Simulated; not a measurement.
Single points on Al(PH3)Et3 (C6H18AlP).

```yaml
crystal:
  periodic: [false, false, false]
  atoms:
    - {symbol: Al, position_ang: [0.008578, 0.002042, -0.512821]}
    - {symbol: P, position_ang: [-0.031280, -0.008686, 2.077427]}
    - {symbol: H, position_ang: [-1.158969, 0.514881, 2.764806]}
    - {symbol: H, position_ang: [0.971152, 0.691760, 2.800505]}
    - {symbol: H, position_ang: [0.059368, -1.241782, 2.776991]}
    - {symbol: C, position_ang: [1.983004, -0.086859, -0.744553]}
    - {symbol: C, position_ang: [2.675616, -1.323140, -0.156668]}
    - {symbol: H, position_ang: [2.449321, 0.833883, -0.341704]}
    - {symbol: H, position_ang: [2.188370, -0.039863, -1.833730]}
    - {symbol: H, position_ang: [3.765288, -1.341885, -0.339297]}
    - {symbol: H, position_ang: [2.543499, -1.389602, 0.939839]}
    - {symbol: H, position_ang: [2.265001, -2.258640, -0.573773]}
    - {symbol: C, position_ang: [-0.894969, 1.754844, -0.780591]}
    - {symbol: C, position_ang: [-0.189170, 2.977103, -0.179476]}
    - {symbol: H, position_ang: [-1.936661, 1.699378, -0.407110]}
    - {symbol: H, position_ang: [-1.007465, 1.902564, -1.874329]}
    - {symbol: H, position_ang: [-0.712757, 3.928523, -0.383692]}
    - {symbol: H, position_ang: [-0.098024, 2.903088, 0.920639]}
    - {symbol: H, position_ang: [0.838069, 3.087500, -0.567112]}
    - {symbol: C, position_ang: [-1.050396, -1.657877, -0.799858]}
    - {symbol: C, position_ang: [-2.478879, -1.651575, -0.240370]}
    - {symbol: H, position_ang: [-0.494293, -2.530542, -0.403912]}
    - {symbol: H, position_ang: [-1.090505, -1.836623, -1.894083]}
    - {symbol: H, position_ang: [-3.035709, -2.581948, -0.453578]}
    - {symbol: H, position_ang: [-2.492535, -1.526708, 0.858928]}
    - {symbol: H, position_ang: [-3.075666, -0.819817, -0.652497]}
basis:
  gaussian: {orbitals: def2-TZVP, initial_orbitals: start.molden}
hamiltonian: {xc: pbe, dispersion: d4}
scf: {omitted_lower_state_checks: [starts]}
output: {forces: true, orbitals: {seedname: orbitals}}
```

The file start.molden holds the orbitals of an earlier run on this structure, at another level or in another basis.

```sh
$ dft run in.yaml --threads 4 --pin off --events-out ev --progress --plain --max-ram 6963MiB
```

Output, abridged:

```
Functional definition: PBE
2401 factors; their error is unknown
mean field evaluation 1: about -22386.7955 eV, gradient 1.3e1 eV
mean field evaluation 2: about -22386.9684 eV, gradient 1.9e-1 eV
mean field evaluation 4: about -22386.8979 eV, gradient 1.0e-3 eV
mean field -22386.89792455 eV, -822.7033243427 hartree, gradient 1.8e-5 eV, S^2 0.000000; 0 other end points of the search recorded, 0 dependent functions left out
reference -22386.89799155 eV, -822.7033268049 hartree; 41, 41 occupied and 327, 327 virtual orbitals, 2401 factors
Total energy: -22387.55203821 eV, -822.7273625765 hartree
Atom 0 at     0.008578     0.002042    -0.512821 Å, force     0.002472     0.004563    -0.000723 eV/Å
Atom 1 at    -0.031280    -0.008686     2.077427 Å, force     0.001293     0.000838    -0.146505 eV/Å
Atom 2 at    -1.158969     0.514881     2.764806 Å, force    -0.000242    -0.001486     0.043795 eV/Å
Atom 3 at     0.971152     0.691760     2.800505 Å, force    -0.001646    -0.000405     0.042532 eV/Å
Atom 4 at     0.059368    -1.241782     2.776991 Å, force    -0.000050    -0.000024     0.044870 eV/Å
Atom 5 at     1.983004    -0.086859    -0.744553 Å, force     0.154838     0.124182    -0.078257 eV/Å
Atom 6 at     2.675616    -1.323140    -0.156668 Å, force     0.049116    -0.133337     0.073943 eV/Å
Atom 7 at     2.449321     0.833883    -0.341704 Å, force    -0.051231    -0.071673    -0.015336 eV/Å
Atom 8 at     2.188370    -0.039863    -1.833730 Å, force    -0.037981    -0.010012     0.069979 eV/Å
Atom 9 at     3.765288    -1.341885    -0.339297 Å, force    -0.057259     0.014501     0.000302 eV/Å
Atom 10 at     2.543499    -1.389602     0.939839 Å, force     0.005308     0.010064    -0.070247 eV/Å
Atom 11 at     2.265001    -2.258640    -0.573773 Å, force     0.016179     0.061907     0.025978 eV/Å
Atom 12 at    -0.894969     1.754844    -0.780591 Å, force    -0.187056     0.068376    -0.084358 eV/Å
Atom 13 at    -0.189170     2.977103    -0.179476 Å, force     0.089093     0.109838     0.075021 eV/Å
Atom 14 at    -1.936661     1.699378    -0.407110 Å, force     0.089330    -0.007583    -0.013305 eV/Å
Atom 15 at    -1.007465     1.902564    -1.874329 Å, force     0.026529    -0.027408     0.071205 eV/Å
Atom 16 at    -0.712757     3.928523    -0.383692 Å, force     0.015462    -0.056502     0.000773 eV/Å
Atom 17 at    -0.098024     2.903088     0.920639 Å, force    -0.008585    -0.001475    -0.068411 eV/Å
Atom 18 at     0.838069     3.087500    -0.567112 Å, force    -0.061101    -0.016777     0.023930 eV/Å
Atom 19 at    -1.050396    -1.657877    -0.799858 Å, force     0.030901    -0.197765    -0.083252 eV/Å
Atom 20 at    -2.478879    -1.651575    -0.240370 Å, force    -0.143129     0.022328     0.072360 eV/Å
Atom 21 at    -0.494293    -2.530542    -0.403912 Å, force    -0.036313     0.081562    -0.014566 eV/Å
Atom 22 at    -1.090505    -1.836623    -1.894083 Å, force     0.009380     0.037374     0.072998 eV/Å
Atom 23 at    -3.035709    -2.581948    -0.453578 Å, force     0.040974     0.042665     0.002180 eV/Å
Atom 24 at    -2.492535    -1.526708     0.858928 Å, force     0.007589    -0.007673    -0.071280 eV/Å
Atom 25 at    -3.075666    -0.819817    -0.652497 Å, force     0.046130    -0.046080     0.026375 eV/Å
Dipole moment:    -0.009372    -0.002738     0.602642 e Å
Checks for a lower state left out: starts
```

Run time 8 s (4 threads of Intel Xeon Platinum 8259CL on a shared host), peak host memory 0.77 GiB.

As the first input, with `hamiltonian: {xc: pbe0, dispersion: d4}`, `output: {orbitals: {seedname: orbitals}}` (abridged; 11 s):

```
Functional definition: PBE0
mean field -22389.81627380 eV, -822.8105716996 hartree, gradient 1.3e-5 eV, S^2 0.000000
Total energy: -22390.38729053 eV, -822.8315561774 hartree
Checks for a lower state left out: starts
```

As the first input, with `hamiltonian: {xc: {name: BHLYP}, dispersion: d4}`, `output: {orbitals: {seedname: orbitals}}` (abridged; 11 s):

```
Functional definition: BHLYP
mean field -22400.23591371 eV, -823.1934864036 hartree, gradient 2.5e-5 eV, S^2 0.000000
Total energy: -22401.04012575 eV, -823.2230406511 hartree
Checks for a lower state left out: starts
```

As the first input, with `hamiltonian: {xc: r2scan, dispersion: d4}`, `output: {orbitals: {seedname: orbitals}}` (abridged; 9 s):

```
Functional definition: r2SCAN
mean field -22399.01882621 eV, -823.1487592628 hartree, gradient 2.0e-5 eV, S^2 0.000000
Total energy: -22399.20967005 eV, -823.1557726449 hartree
Checks for a lower state left out: starts
```

Geometry: r2SCAN-D4/def2-SVP.
